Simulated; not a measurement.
Reactions of C3H9NSi (`CN=C(C)[SiH3]`).

Gas-phase electronic energies from the program, PBE0-D4/def2-TZVP geometries. CCSD(T)/CBS is the MP2 limit (def2-TZVPP, def2-QZVPP) plus CCSD(T) − MP2 in def2-TZVPP, frozen cores. This one scheme is used for every species, atoms too. Double bonds are as drawn, so ΔE can hold a change between cis and trans. No spin–orbit coupling; open shells (•) take unrestricted orbitals. Spin–orbit coupling would lower the free atoms: a little for C, Si. Bonds to Se are less sure, by a few kJ/mol each and by 10 to 20 or more in all where they break to atoms, as the def2 sets lack core-valence functions. Scalar relativity is left out up to krypton. One conformer a species, not always the lowest.

Order these by ΔE at CCSD(T)/CBS, lowest first. (An estimate is asked.)
A. `C/N=C(\C)[SiH3]` → `C/C(N)=C\[SiH3]`
B. `C/N=C(\C)[SiH3]` → `C=C([SiH3])NC`
C. `C/N=C(\C)[SiH3]` → 3 C• + 9 H• + N• + Si•
D. `C/N=C(\C)[SiH3]` + `NC1[SiH2]S1` → `[SiH3]C1[SiH2]S1` + `C/N=C(\C)N`
E. `C/N=C(\C)[SiH3]` + `OB(O)O` → `COB(O)O` + `C/N=C\[SiH3]`
F. `C/N=C(\C)[SiH3]` + `O[SiH]1NCS1` → `[SiH3][SiH]1NCS1` + `C/N=C(\C)O`
G. `C/N=C(\C)[SiH3]` + `[AlH2][SeH]` → `[AlH2][Se][SiH3]` + `C/C=N/C`
H. `C/N=C(\C)[SiH3]` → `C=NC[SiH2]C`

G (-91.2 kJ/mol), D (-81.4 kJ/mol), A (-53.8 kJ/mol), H (-37.6 kJ/mol), B (+6.5 kJ/mol), E (+72.4 kJ/mol), F (+126.4 kJ/mol), C (+5162.4 kJ/mol).

Largest T1 diagnostic: 0.013, for `NC1[SiH2]S1`.

Wall times of runs on species here (5 to 14 atoms): PBE0-D4/def2-TZVPP single point (16 runs), 1.3 to 6.5 s each; MP2/def2-QZVPP single point (15 runs), 6.5 to 54 s each; PBE0-D4/def2-TZVP relaxation (16 runs), 8 to 77 s each; PBE0-D4/def2-TZVP vibrational analysis (10 runs), 34 s to 4.8 min each. They ran on 2 to 4 threads of various AMD EPYC, Arm Neoverse and Intel Xeon processors (where recorded). Some hosts were shared, and the program was a development build.
